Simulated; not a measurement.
**Molecular dynamics of Si20H8NF3**

Input file:

```yaml
accuracy: low
crystal:
  lattice:
    - [7.67918, 0.0, 0.0]
    - [0.0, 7.67918, 0.0]
    - [0.0, 0.0, 20.2555]
  atoms:
    - { symbol: H, position: [0.409392, 0.0, 0.0493693] }
    - { symbol: H, position: [0.090608, 0.0, 0.0493693] }
    - { symbol: H, position: [0.909392, 0.0, 0.0493693] }
    - { symbol: H, position: [0.590608, 0.0, 0.0493693] }
    - { symbol: H, position: [0.409392, 0.5, 0.0493693] }
    - { symbol: H, position: [0.090608, 0.5, 0.0493693] }
    - { symbol: H, position: [0.909392, 0.5, 0.0493693] }
    - { symbol: H, position: [0.590608, 0.5, 0.0493693] }
    - { symbol: Si, position: [0.25, 0.0, 0.0920984] }
    - { symbol: Si, position: [0.75, 0.0, 0.0920984] }
    - { symbol: Si, position: [0.25, 0.5, 0.0920984] }
    - { symbol: Si, position: [0.75, 0.5, 0.0920984] }
    - { symbol: Si, position: [0.25, 0.25, 0.1591173] }
    - { symbol: Si, position: [0.75, 0.25, 0.1591173] }
    - { symbol: Si, position: [0.25, 0.75, 0.1591173] }
    - { symbol: Si, position: [0.75, 0.75, 0.1591173] }
    - { symbol: Si, position: [0.0, 0.25, 0.2261361] }
    - { symbol: Si, position: [0.5, 0.25, 0.2261361] }
    - { symbol: Si, position: [0.0, 0.75, 0.2261361] }
    - { symbol: Si, position: [0.5, 0.75, 0.2261361] }
    - { symbol: Si, position: [0.0, 0.0, 0.2931549] }
    - { symbol: Si, position: [0.5, 0.0, 0.2931549] }
    - { symbol: Si, position: [0.0, 0.5, 0.2931549] }
    - { symbol: Si, position: [0.5, 0.5, 0.2931549] }
    - { symbol: Si, position: [0.25, 0.0969069, 0.358199] }
    - { symbol: Si, position: [0.75, 0.0969069, 0.358199] }
    - { symbol: Si, position: [0.25, 0.4030931, 0.3404261] }
    - { symbol: Si, position: [0.75, 0.4030931, 0.3404261] }
    - { symbol: "N", position: [0.2451791, 0.0865956, 0.5824849] }
    - { symbol: F, position: [0.0710745, 0.1255284, 0.5926303] }
    - { symbol: F, position: [0.2985155, -0.0836453, 0.5926303] }
    - { symbol: F, position: [0.3659471, 0.2179038, 0.5926303] }
basis:
  ecutwfc: 420.0
kpoints:
  mp_grid: { grid: [1, 1, 1] }
hamiltonian:
  xc: pbe
  dispersion: d3bj
  pseudopotentials: { kind: paw, paw: { folder: soft_1 } }
scf:
  occupations: { method: fermi_dirac, width: 0.05 }
  lower_state_search: "off"
md:
  timestep: 0.5
  n_steps: 280
  ensemble: nve
  initial_velocities: zero
  seed: 967968
  initial_site_velocities:
    - { site: 28, velocity: [0.012978, 0.0, -0.015467] }
    - { site: 29, velocity: [0.012978, 0.0, -0.015467] }
    - { site: 30, velocity: [0.012978, 0.0, -0.015467] }
    - { site: 31, velocity: [0.012978, 0.0, -0.015467] }
  constraints: [{ sites: [0, 1, 2, 3, 4, 5, 6, 7, 8, 9, 10, 11] }]
```

Launched with:

```bash
$ dft run input.yaml --threads 1 --pin off --max-ram 3072MiB --backend cpu --events-out ev --progress --plain --runs-dir out
```

It starts from an unrelaxed structure (largest force component 9.17 eV/Å).

Output, in part (step lines):

```
md step     0: t =     0.00 fs  T =   580.2 K  F+E_penalty+E_count = -15633.89036334 eV  E_kin = 1.499944 eV  conserved = -15632.39041942 eV  (21 SCF iters)
md step     1: t =     0.50 fs  T =   584.0 K  F+E_penalty+E_count = -15633.90022078 eV  E_kin = 1.509808 eV  conserved = -15632.39041317 eV  (7 SCF iters)
md step     2: t =     1.00 fs  T =   595.2 K  F+E_penalty+E_count = -15633.92902242 eV  E_kin = 1.538625 eV  conserved = -15632.39039719 eV  (8 SCF iters)
md step     3: t =     1.50 fs  T =   613.7 K  F+E_penalty+E_count = -15633.97700645 eV  E_kin = 1.586626 eV  conserved = -15632.39038070 eV  (9 SCF iters)
md step     4: t =     2.00 fs  T =   639.8 K  F+E_penalty+E_count = -15634.04445095 eV  E_kin = 1.654075 eV  conserved = -15632.39037563 eV  (9 SCF iters)
md step     5: t =     2.50 fs  T =   673.5 K  F+E_penalty+E_count = -15634.13148857 eV  E_kin = 1.741090 eV  conserved = -15632.39039859 eV  (5 SCF iters)
md step     6: t =     3.00 fs  T =   714.6 K  F+E_penalty+E_count = -15634.23787600 eV  E_kin = 1.847411 eV  conserved = -15632.39046480 eV  (3 SCF iters)
md step     7: t =     3.50 fs  T =   762.9 K  F+E_penalty+E_count = -15634.36276517 eV  E_kin = 1.972181 eV  conserved = -15632.39058424 eV  (4 SCF iters)
[... lines left out ...]
```

The steps, from the saved trajectory:

```json
{"time (fs)": "0.0", "T (K)": "580", "potential energy less start (eV)": "0.000", "conserved less start (meV/atom)": "0.00"}
{"time (fs)": "4.5", "T (K)": "878", "potential energy less start (eV)": "-0.770", "conserved less start (meV/atom)": "-0.02"}
{"time (fs)": "9.0", "T (K)": "1406", "potential energy less start (eV)": "-2.138", "conserved less start (meV/atom)": "-0.09"}
{"time (fs)": "13.5", "T (K)": "1345", "potential energy less start (eV)": "-1.979", "conserved less start (meV/atom)": "-0.06"}
{"time (fs)": "18.0", "T (K)": "1024", "potential energy less start (eV)": "-1.147", "conserved less start (meV/atom)": "-0.02"}
{"time (fs)": "22.5", "T (K)": "1009", "potential energy less start (eV)": "-1.109", "conserved less start (meV/atom)": "-0.01"}
{"time (fs)": "27.0", "T (K)": "1392", "potential energy less start (eV)": "-2.100", "conserved less start (meV/atom)": "-0.06"}
{"time (fs)": "31.5", "T (K)": "1450", "potential energy less start (eV)": "-2.253", "conserved less start (meV/atom)": "-0.12"}
{"time (fs)": "36.0", "T (K)": "1036", "potential energy less start (eV)": "-1.178", "conserved less start (meV/atom)": "0.03"}
{"time (fs)": "40.5", "T (K)": "1511", "potential energy less start (eV)": "-2.408", "conserved less start (meV/atom)": "-0.09"}
{"time (fs)": "45.0", "T (K)": "1666", "potential energy less start (eV)": "-2.809", "conserved less start (meV/atom)": "-0.08"}
{"time (fs)": "49.5", "T (K)": "1282", "potential energy less start (eV)": "-1.815", "conserved less start (meV/atom)": "-0.03"}
{"time (fs)": "54.0", "T (K)": "945", "potential energy less start (eV)": "-0.943", "conserved less start (meV/atom)": "-0.01"}
{"time (fs)": "58.5", "T (K)": "878", "potential energy less start (eV)": "-0.769", "conserved less start (meV/atom)": "-0.02"}
{"time (fs)": "63.0", "T (K)": "1057", "potential energy less start (eV)": "-1.234", "conserved less start (meV/atom)": "-0.03"}
{"time (fs)": "67.5", "T (K)": "1286", "potential energy less start (eV)": "-1.826", "conserved less start (meV/atom)": "-0.05"}
{"time (fs)": "72.0", "T (K)": "1294", "potential energy less start (eV)": "-1.846", "conserved less start (meV/atom)": "-0.05"}
{"time (fs)": "76.5", "T (K)": "1172", "potential energy less start (eV)": "-1.531", "conserved less start (meV/atom)": "-0.01"}
{"time (fs)": "81.0", "T (K)": "1397", "potential energy less start (eV)": "-2.113", "conserved less start (meV/atom)": "-0.02"}
{"time (fs)": "85.5", "T (K)": "1800", "potential energy less start (eV)": "-3.155", "conserved less start (meV/atom)": "-0.09"}
{"time (fs)": "90.0", "T (K)": "1613", "potential energy less start (eV)": "-2.671", "conserved less start (meV/atom)": "-0.07"}
{"time (fs)": "94.5", "T (K)": "1071", "potential energy less start (eV)": "-1.268", "conserved less start (meV/atom)": "-0.01"}
{"time (fs)": "99.0", "T (K)": "973", "potential energy less start (eV)": "-1.015", "conserved less start (meV/atom)": "0.00"}
{"time (fs)": "103.5", "T (K)": "1471", "potential energy less start (eV)": "-2.305", "conserved less start (meV/atom)": "-0.05"}
{"time (fs)": "108.0", "T (K)": "1885", "potential energy less start (eV)": "-3.377", "conserved less start (meV/atom)": "-0.09"}
{"time (fs)": "112.5", "T (K)": "1695", "potential energy less start (eV)": "-2.883", "conserved less start (meV/atom)": "-0.04"}
{"time (fs)": "117.0", "T (K)": "1482", "potential energy less start (eV)": "-2.331", "conserved less start (meV/atom)": "-0.02"}
{"time (fs)": "121.5", "T (K)": "1503", "potential energy less start (eV)": "-2.388", "conserved less start (meV/atom)": "-0.04"}
{"time (fs)": "126.0", "T (K)": "1457", "potential energy less start (eV)": "-2.269", "conserved less start (meV/atom)": "-0.04"}
{"time (fs)": "130.5", "T (K)": "1242", "potential energy less start (eV)": "-1.711", "conserved less start (meV/atom)": "-0.03"}
{"time (fs)": "135.0", "T (K)": "1054", "potential energy less start (eV)": "-1.225", "conserved less start (meV/atom)": "-0.02"}
{"time (fs)": "139.5", "T (K)": "1016", "potential energy less start (eV)": "-1.128", "conserved less start (meV/atom)": "-0.02"}
```

All steps were run. The conserved energy stayed within 0.14 meV per atom of its start (net change -0.019 meV per atom), so the integration is sound. A run of 0.14 ps of so small a system gives no equilibrium averages. Limits of this set-up: coarse k mesh, slab without dipole correction, low accuracy level.

Mean squared displacements from the first frame to the last: H 0.00 Å², Si 0.20 Å², N 10.53 Å², F 8.06 Å².

Last frame:

```xyz
32
Lattice="7.6792 0.0000 0.0000 0.0000 7.6792 0.0000 0.0000 0.0000 20.2555" Properties=species:S:1:pos:R:3
H 3.144 0.000 1.000
H 0.696 0.000 1.000
H 6.983 0.000 1.000
H 4.535 0.000 1.000
H 3.144 3.840 1.000
H 0.696 3.840 1.000
H 6.983 3.840 1.000
H 4.535 3.840 1.000
Si 1.920 0.000 1.865
Si 5.759 0.000 1.865
Si 1.920 3.840 1.865
Si 5.759 3.840 1.865
Si 1.919 1.926 3.198
Si 5.760 1.927 3.184
Si 1.919 5.746 3.030
Si 5.760 5.746 3.035
Si -0.003 2.013 4.348
Si 3.844 2.016 4.343
Si 0.007 5.801 4.354
Si 3.834 5.803 4.350
Si -0.007 0.060 5.626
Si 3.827 0.064 5.620
Si 0.009 3.884 5.785
Si 3.830 3.885 5.785
Si 1.930 0.484 6.768
Si 5.752 0.493 6.727
Si 1.922 2.569 5.811
Si 5.757 2.591 5.834
N 3.629 0.697 9.064
F 2.256 1.002 9.854
F 4.167 -0.850 9.842
F 4.747 1.840 9.852
```

Run time: 26 min on 1 thread of Arm Neoverse V2 (shared host), peak memory 0.9 GiB.
